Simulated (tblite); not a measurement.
Species: C6H8OP (charge -1).
SMILES with atom numbers: `[CH3:1][O:2][c:3]1[cH:4][p-:5][c:6]([CH3:7])[cH:8]1` (hydrogens: H9, H10, H11 on C1; H12 on C4; H13, H14, H15 on C7; H16 on C8)

Computed geometry: GFN2-xTB, gas phase.

Problem. List the bond lengths, angles and torsions at this level.

Solution. 
| bond | length (Å) | order |
| --- | --- | --- |
| C1–O2 | 1.389 | single |
| O2–C3 | 1.409 | single |
| C3–C4 | 1.373 | aromatic |
| C4–P5 | 1.752 | aromatic |
| P5–C6 | 1.757 | aromatic |
| C6–C7 | 1.502 | single |
| C6–C8 | 1.380 | aromatic |
| C3–C8 | 1.402 | aromatic |
| C1–H9, C1–H10, C1–H11 | 1.098 | single |
| C4–H12 | 1.080 | single |
| C7–H13, C7–H14, C7–H15 | 1.092 | single |
| C8–H16 | 1.082 | single |

Bonds in one row agree within 0.01 Å and their mean is given. Orders are formal, as drawn. A selection of angles:
| angle | degrees |
| --- | --- |
| C1–O2–C3 | 115.1 |
| O2–C3–C4 | 127.2 |
| O2–C3–C8 | 119.5 |
| C4–C3–C8 | 113.3 |
| C3–C4–P5 | 112.1 |
| C4–P5–C6 | 89.9 |
| P5–C6–C7 | 124.6 |
| P5–C6–C8 | 112.0 |
| C7–C6–C8 | 123.5 |
| C3–C8–C6 | 112.7 |

Dihedral angles: C1–O2–C3–C4 0° (synperiplanar).

C4 (aromatic CH carbon) is planar (angles 126.5°, 121.4° and 112.1°, sum 360.0°, 0.00 Å off the plane of its three neighbours). Of the pairs four or more bonds apart, C1···H12 is among the closest relative to their van der Waals radii: 2.67 Å, 92 % of the sum of Bondi's values. The 8 heavy atoms lie in one plane (0.001 Å rms). C8 (aromatic CH carbon) is planar (angles 124.3°, 123.0° and 112.7°, sum 360.0°, 0.00 Å off the plane of its three neighbours). C6 (substituted aromatic carbon) is planar (angles 124.6°, 123.5° and 112.0°, sum 360.0°, 0.00 Å off the plane of its three neighbours). The 4 C–C bonds span 1.373 Å (C3–C4, aromatic) to 1.502 Å (C6–C7, drawn single), a spread of 0.129 Å. C3 (aromatic carbon bearing oxygen) is planar (angles 127.2°, 119.5° and 113.3°, sum 360.0°, 0.00 Å off the plane of its three neighbours).

Point group: Cs (every atom within 0.08 Å of its image). GFN2-xTB frequencies show an imaginary mode (86i cm⁻¹), so the point is no minimum at that level. 2 starts were optimised and ended at 0.00 and 0.51 kcal/mol (GFN2-xTB); the lowest of these is shown.

Time: 0.18 s of wall time. Hardware: an Arm Neoverse V2 with one thread, shared host with 96 logical CPUs at a one-minute load of 34. These figures are those of the optimisation.

One conformer stands for the species.
